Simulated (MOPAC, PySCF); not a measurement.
[Zr(OCH3)2(H)2], neutral singlet in the gas phase. 

Cartesian coordinates (Å):
```xyz
13

Zr    -0.6914     0.2724     0.1869
O      0.8023     0.1836     1.3834
C      2.0317     0.0068     2.0342
H      2.8396     0.5698     1.5156
H      2.3155    -1.0689     2.0609
H      1.9699     0.3753     3.0818
O     -0.4014    -0.4370    -1.5689
C      0.0804    -1.0060    -2.7567
H      0.3733    -2.0677    -2.5972
H      0.9684    -0.4497    -3.1317
H     -0.7046    -0.9774    -3.5441
H     -2.0895    -0.7211     0.9663
H     -1.1320     2.0927    -0.0176
```
Charge 0, spin multiplicity 1.

All levels are single points at this geometry (BP86-D3(BJ)/def2-SVP); Pople sets use spherical d functions. Orbital energies aren't observables, and empty levels follow the basis.

PM7 in MOPAC gives gap (eV) = 10.67.

Task: Estimate the gap (eV) from each of these levels: PBE-D3(BJ)/def2-TZVP in PySCF; TPSSh-D3(BJ)/def2-TZVP in PySCF; B3LYP/6-31G* (LANL2DZ on Zr) in PySCF; SVWN5/6-31G* (LANL2DZ on Zr) in PySCF; HF/6-31G* (LANL2DZ on Zr) in PySCF.

Result: 
| level | gap (eV) |
|---|---|
| PBE-D3(BJ)/def2-TZVP in PySCF | 3.99 |
| TPSSh-D3(BJ)/def2-TZVP in PySCF | 5.27 |
| B3LYP/6-31G* (LANL2DZ on Zr) in PySCF | 5.60 |
| SVWN5/6-31G* (LANL2DZ on Zr) in PySCF | 3.68 |
| HF/6-31G* (LANL2DZ on Zr) in PySCF | 12.15 |
